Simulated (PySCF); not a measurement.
A side-by-side comparison of computed properties.

First species: C5H7FO3.
InChI=1S/C5H7FO3/c1-2-4-7-3-8-5(6)9-4/h2,4-5H,1,3H2/t4-,5-/m1/s1

Second species: C6H7ClN2.
SMILES: `n1ccc(n1C1CC1)Cl`

Levels: PBE0/def2-SVPD for HOMO energy, LUMO energy, HOMO–LUMO gap and static isotropic polarisability; TDDFT PBE0/def2-SVPD for lowest singlet excitation; TDA PBE0/def2-SVPD for lowest triplet excitation (Tamm–Dancoff). Geometries: GFN2-xTB. All species are isolated and taken at one optimised geometry, non-relativistic unless stated; the electronic structure was computed with PySCF and density fitting.

Dipoles, sizes and rotational constants follow the conformer. The torsions of the flexible species, by atom-mapped SMILES:
- `[Cl:1][c:2]1[cH:3][cH:4][n:5][n:6]1[CH:7]1[CH2:8][CH2:9]1`: N5–N6–C7–C8 35°

The conformers of `C=C[C@@H]1OCO[C@@H](F)O1` aren't listed.

Values for the first species:

| Property | Result |
| --- | --- |
| HOMO energy | -8.42 eV |
| LUMO energy | -0.39 eV |
| HOMO–LUMO gap | 8.03 eV |
| Lowest singlet excitation | 7.04 eV |
| Lowest triplet excitation (Tamm–Dancoff) | 4.48 eV |
| Static isotropic polarisability | 70.6 au |

Task: Estimate the same properties for the second species, and the change in each.

Result: 
```json
{"property": "HOMO energy", "first": "-8.42 eV", "second": "-7.08 eV", "second less first": "+1.34 eV"}
{"property": "LUMO energy", "first": "-0.39 eV", "second": "0.11 eV", "second less first": "+0.50 eV"}
{"property": "HOMO–LUMO gap", "first": "8.03 eV", "second": "7.19 eV", "second less first": "-0.84 eV"}
{"property": "lowest singlet excitation", "first": "7.04 eV", "second": "6.28 eV", "second less first": "-0.76 eV"}
{"property": "lowest triplet excitation (Tamm–Dancoff)", "first": "4.48 eV", "second": "4.55 eV", "second less first": "+0.07 eV"}
{"property": "static isotropic polarisability", "first": "70.6 au", "second": "93.6 au", "second less first": "+23.0 au"}
```

On the first: No computed singlet falls in the visible range (750 to 380 nm, 1.65 to 3.26 eV); S1 lies 3.78 eV above its blue end. The vertical singlet–triplet gap S1 − T1 is 2.56 eV (TDDFT singlet less Tamm–Dancoff triplet; S1: HOMO−1→LUMO, weight 0.93; T1: HOMO→LUMO, weight 0.96).

On the second: The principal polarisabilities are 67.4, 101.8 and 111.6 au; their mean is the isotropic value. S1 lies 0.91 eV below the HOMO–LUMO gap; its leading configuration is HOMO−1→LUMO, weight 0.88.

Of two timed runs behind this (TDDFT PBE0/def2-SVPD; inputs of 16 atoms), the shorter needed 40 s of wall time and the longer 56 s, on one thread of Arm Neoverse V2 (where recorded). Some hosts were shared, so the times are rough.
